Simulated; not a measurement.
# Nudged elastic band run: CH$_{9}$NOSi

The input (input.yaml):

```yaml
crystal:
  periodic: [false, false, false]
  atoms:
    - { symbol: Si, position_ang: [-0.546033, -1.058916, 0.483226] }
    - { symbol: H, position_ang: [0.071434, -1.12683, -0.890908] }
    - { symbol: H, position_ang: [-1.960398, -0.545716, 0.334752] }
    - { symbol: H, position_ang: [0.219976, -0.138223, 1.388477] }
    - { symbol: "N", position_ang: [-0.372385, -2.667304, 1.166213] }
    - { symbol: H, position_ang: [-0.391502, 1.088, -1.706436] }
    - { symbol: O, position_ang: [-0.387932, 1.617406, -0.888108] }
    - { symbol: C, position_ang: [0.916374, 2.143352, -0.723584] }
    - { symbol: H, position_ang: [-0.610373, -2.778357, 2.156637] }
    - { symbol: H, position_ang: [-0.773691, -3.449742, 0.640378] }
    - { symbol: H, position_ang: [1.219186, 2.822106, -1.556508] }
    - { symbol: H, position_ang: [1.698962, 1.353646, -0.614689] }
    - { symbol: H, position_ang: [0.916383, 2.740678, 0.210752] }
basis:
  gaussian: { orbitals: def2-SVP }
hamiltonian:
  xc: pbe
neb:
  order_check: false
  images: 1
  f_tol: 0.03
  max_iterations: 60
  climbing: false
  final_atoms:
    - { symbol: Si, position_ang: [-0.9128917, -0.47644242, 0.83711324] }
    - { symbol: H, position_ang: [-0.81954865, 1.01485179, -3.39957252] }
    - { symbol: H, position_ang: [-2.2172223, -0.86553189, 0.21905156] }
    - { symbol: H, position_ang: [-1.0541229, 0.3231336, 2.10553244] }
    - { symbol: "N", position_ang: [-0.0368762, -1.9006483, 1.2915124] }
    - { symbol: H, position_ang: [-0.7594751, 0.84441128, -2.64980938] }
    - { symbol: O, position_ang: [-0.21601689, 0.49588767, -0.36085506] }
    - { symbol: C, position_ang: [1.03419545, 1.13376882, -0.19421633] }
    - { symbol: H, position_ang: [0.69364734, -1.86660207, 2.00472365] }
    - { symbol: H, position_ang: [0.12741907, -2.66071801, 0.6279213] }
    - { symbol: H, position_ang: [1.30724308, 1.6363912, -1.14529267] }
    - { symbol: H, position_ang: [1.84660616, 0.41207502, 0.05693514] }
    - { symbol: H, position_ang: [1.00704365, 1.9095233, 0.60715822] }
  initial_path:
    images:
      - { positions_ang: [[-0.546033, -1.058916, 0.483226], [0.071434, -1.12683, -0.890908], [-1.960398, -0.545716, 0.334752], [0.219976, -0.138223, 1.388477], [-0.372385, -2.667304, 1.166213], [-0.391502, 1.088, -1.706436], [-0.387932, 1.617406, -0.888108], [0.916374, 2.143352, -0.723584], [-0.610373, -2.778357, 2.156637], [-0.773691, -3.449742, 0.640378], [1.219186, 2.822106, -1.556508], [1.698962, 1.353646, -0.614689], [0.916383, 2.740678, 0.210752]] }
      - { positions_ang: [[-0.86732936, -0.5005425, 0.50979167], [-0.77732801, -0.94885332, -1.3112227], [-2.30964753, -0.31692101, 0.35064037], [-0.50203415, 0.2924596, 1.69157358], [-0.12896134, -2.00705802, 0.88174858], [-0.17679722, -0.22009354, -1.57146352], [0.270564, 0.66493242, -0.75523284], [1.04854633, 1.80696343, -0.52762573], [-0.07624349, -2.29572995, 1.84393493], [-0.25551511, -2.80321485, 0.27869882], [0.56845849, 2.69306637, -0.95774974], [2.03680318, 1.67834523, -0.97940972], [1.16948521, 1.95674613, 0.54651831]] }
      - { positions_ang: [[-0.9128917, -0.47644242, 0.83711324], [-0.81954865, 1.01485179, -3.39957252], [-2.2172223, -0.86553189, 0.21905156], [-1.0541229, 0.3231336, 2.10553244], [-0.0368762, -1.9006483, 1.2915124], [-0.7594751, 0.84441128, -2.64980938], [-0.21601689, 0.49588767, -0.36085506], [1.03419545, 1.13376882, -0.19421633], [0.69364734, -1.86660207, 2.00472365], [0.12741907, -2.66071801, 0.6279213], [1.30724308, 1.6363912, -1.14529267], [1.84660616, 0.41207502, 0.05693514], [1.00704365, 1.9095233, 0.60715822]] }
```

Launched with:

```bash
$ dft run input.yaml --threads 2 --pin off --max-ram 3072MiB --backend cpu --events-out ev --progress --plain --runs-dir out
```

Output, in part (warnings, iteration lines, the closing report on the highest movable image, with atoms numbered from 0):

```
NEB end point (image 0): max|allowed force component| = 1.838e-2 eV/Å (the criterion of neb.relax_end_points is 1.000e-2)
NEB end point (image 2): max|allowed force component| = 5.918e-3 eV/Å (the criterion of neb.relax_end_points is 1.000e-2)
NEB iter   1: max|band force component| = 2.914e0 eV/Å  barrier→ = 1.4376 eV  barrier← = 2.1432 eV  Δτ_max = 0.1482 Å  (83 SCF iters)
NEB iter   2: max|band force component| = 2.143e0 eV/Å  barrier→ = 1.1343 eV  barrier← = 1.8398 eV  Δτ_max = 0.1992 Å  (29 SCF iters)
NEB iter   3: max|band force component| = 1.262e0 eV/Å  barrier→ = 0.5963 eV  barrier← = 1.3018 eV  Δτ_max = 0.2000 Å  (34 SCF iters)
NEB iter   4: max|band force component| = 1.809e0 eV/Å  barrier→ = 0.0682 eV  barrier← = 0.7737 eV  Δτ_max = 0.0997 Å  (33 SCF iters)
NEB iter   5: max|band force component| = 7.005e-1 eV/Å  barrier→ = 0.0000 eV  barrier← = 0.7055 eV  Δτ_max = 0.1984 Å  (29 SCF iters)
NEB iter   6: max|band force component| = 7.799e-1 eV/Å  barrier→ = 0.0000 eV  barrier← = 0.7055 eV  Δτ_max = 0.0996 Å  (27 SCF iters)
NEB iter   7: max|band force component| = 4.173e-1 eV/Å  barrier→ = 0.0000 eV  barrier← = 0.7055 eV  Δτ_max = 0.1002 Å  (28 SCF iters)
NEB iter   8: max|band force component| = 2.819e-1 eV/Å  barrier→ = 0.0000 eV  barrier← = 0.7055 eV  Δτ_max = 0.0993 Å  (29 SCF iters)
NEB iter   9: max|band force component| = 1.626e-1 eV/Å  barrier→ = 0.0000 eV  barrier← = 0.7055 eV  Δτ_max = 0.0999 Å  (28 SCF iters)
NEB iter  10: max|band force component| = 8.689e-2 eV/Å  barrier→ = 0.0000 eV  barrier← = 0.7055 eV  Δτ_max = 0.1000 Å  (28 SCF iters)
NEB iter  11: max|band force component| = 1.198e-1 eV/Å  barrier→ = 0.0000 eV  barrier← = 0.7055 eV  Δτ_max = 0.0501 Å  (29 SCF iters)
NEB iter  12: max|band force component| = 1.298e-1 eV/Å  barrier→ = 0.0000 eV  barrier← = 0.7055 eV  Δτ_max = 0.0250 Å  (28 SCF iters)
NEB iter  13: max|band force component| = 1.140e-1 eV/Å  barrier→ = 0.0000 eV  barrier← = 0.7055 eV  Δτ_max = 0.0250 Å  (29 SCF iters)
NEB iter  14: max|band force component| = 8.582e-2 eV/Å  barrier→ = 0.0000 eV  barrier← = 0.7055 eV  Δτ_max = 0.0250 Å  (29 SCF iters)
NEB iter  15: max|band force component| = 6.035e-2 eV/Å  barrier→ = 0.0000 eV  barrier← = 0.7055 eV  Δτ_max = 0.0250 Å  (29 SCF iters)
NEB iter  16: max|band force component| = 4.454e-2 eV/Å  barrier→ = 0.0000 eV  barrier← = 0.7055 eV  Δτ_max = 0.0250 Å  (28 SCF iters)
NEB iter  17: max|band force component| = 3.687e-2 eV/Å  barrier→ = 0.0000 eV  barrier← = 0.7055 eV  Δτ_max = 0.0250 Å  (29 SCF iters)
NEB iter  18: max|band force component| = 3.512e-2 eV/Å  barrier→ = 0.0000 eV  barrier← = 0.7055 eV  Δτ_max = 0.0250 Å  (29 SCF iters)
NEB iter  19: max|band force component| = 3.267e-2 eV/Å  barrier→ = 0.0000 eV  barrier← = 0.7055 eV  Δτ_max = 0.0250 Å  (28 SCF iters)
NEB iter  20: max|band force component| = 3.653e-2 eV/Å  barrier→ = 0.0000 eV  barrier← = 0.7055 eV  Δτ_max = 0.0125 Å  (28 SCF iters)
NEB iter  21: max|band force component| = 3.188e-2 eV/Å  barrier→ = 0.0000 eV  barrier← = 0.7055 eV  Δτ_max = 0.0125 Å  (29 SCF iters)
NEB iter  22: max|band force component| = 2.632e-2 eV/Å  barrier→ = 0.0000 eV  barrier← = 0.7055 eV  Δτ_max = 0.0000 Å  (56 SCF iters)
Total energy: -12582.21750642 eV, -462.3879648276 hartree
Atom 0 at    -0.546033    -1.058916     0.483226 Å, force     0.006501     0.007594    -0.008415 eV/Å
Atom 1 at     0.071434    -1.126830    -0.890908 Å, force    -0.003138    -0.003654     0.008492 eV/Å
Atom 2 at    -1.960398    -0.545716     0.334752 Å, force     0.000386    -0.001866    -0.000233 eV/Å
Atom 3 at     0.219976    -0.138223     1.388477 Å, force    -0.001625    -0.002106     0.000730 eV/Å
Atom 4 at    -0.372385    -2.667304     1.166213 Å, force    -0.002945    -0.003507     0.002246 eV/Å
Atom 5 at    -0.391502     1.088000    -1.706436 Å, force    -0.000890     0.004940     0.006288 eV/Å
Atom 6 at    -0.387932     1.617406    -0.888108 Å, force    -0.001910    -0.004097    -0.006021 eV/Å
Atom 7 at     0.916374     2.143352    -0.723584 Å, force     0.018376     0.005175     0.008584 eV/Å
Atom 8 at    -0.610373    -2.778357     2.156637 Å, force     0.000946     0.000033    -0.004760 eV/Å
Atom 9 at    -0.773691    -3.449742     0.640378 Å, force     0.001382     0.001800     0.002144 eV/Å
Atom 10 at     1.219186     2.822106    -1.556508 Å, force    -0.002469    -0.008391     0.011399 eV/Å
Atom 11 at     1.698962     1.353646    -0.614689 Å, force    -0.015820     0.013793    -0.002662 eV/Å
Atom 12 at     0.916383     2.740678     0.210752 Å, force     0.001207    -0.009713    -0.017792 eV/Å
Dipole moment:     0.050943    -0.128446    -0.137665 e Å
```

The forces met the threshold. The highest image is an end point: on this band no image between the ends rises above it. So few images can step over the top or miss a turn of the path. The orbitals stay closed-shell, which can raise the energy where a bond breaks towards radicals; this wasn't checked here.

Final band (atoms are numbered from 1 in the order of the input):

| image | path coordinate (Å) | energy (kcal/mol) | Si1–H2 (Å) | H6–O7 (Å) | Si1–O7 (Å) |
| --- | --- | --- | --- | --- | --- |
| 0 | 0.00 | 0.0 | 1.51 | 0.97 | 3.01 |
| 1 | 3.43 | -11.7 | 3.29 | 2.16 | 1.70 |
| 2 | 6.85 | -16.3 | 4.49 | 2.38 | 1.69 |

Time of the run: 42 s on 2 threads of Arm Neoverse V1, with other jobs on the host, peak memory 0.14 GiB.
